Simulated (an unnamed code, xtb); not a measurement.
Species: WH, charge 0, multiplicity 4. SMILES: [WH]

Atoms: W1, H2. Bonds: W1-H2.

Optimised bond lengths (Å) and angles (degrees) at several levels: GFN1-xTB with xtb; r2SCAN/def2-TZVP with the unnamed code; MP2/def2-TZVP with the unnamed code. All are for the quartet, which is not the ground state of WH (a sextet). The r2SCAN and MP2 runs use unrestricted determinants that are strongly spin-contaminated (⟨S²⟩ = 4.60 for r2SCAN, 4.55 for the Hartree–Fock reference of MP2), so their bond lengths are not those of a pure quartet.

```
coordinate  GFN1-xTB  r2SCAN/def2-TZVP  MP2/def2-TZVP
----------  --------  ----------------  -------------
W1-H2          1.682             1.695          1.681
```
